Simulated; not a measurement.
Molecule: CH6Cl2OSi2 (charge 0, singlet). SMILES: [SiH2](C)O[SiH](Cl)Cl

Atoms: C1, Si2, O3, Si4, Cl5, Cl6, H7, H8, H9, H10, H11, H12. Bonds: C1-Si2, C1-H7, C1-H8, C1-H9, Si2-O3, Si2-H10, Si2-H11, O3-Si4, Si4-Cl5, Si4-Cl6, Si4-H12.

Optimised bond lengths (Å) and angles (degrees) at several levels: SVWN5/def2-TZVP with the program; B3LYP-D3(BJ)/def2-TZVP with the program; wB97X-V/def2-TZVP with the program.

```tsv
coordinate	SVWN5/def2-TZVP	B3LYP-D3(BJ)/def2-TZVP	wB97X-V/def2-TZVP
C1-Si2	1.844	1.861	1.860
C1-H7	1.102	1.093	1.095
C1-H8	1.102	1.091	1.094
C1-H9	1.102	1.092	1.094
Si2-O3	1.659	1.661	1.661
Si2-H10	1.494	1.479	1.483
O3-Si4	1.605	1.606	1.606
Si4-Cl5	2.038	2.055	2.043
Si2-C1-H7	110.6	110.3	110.2
Si2-C1-H8	110.8	111.0	111.1
```
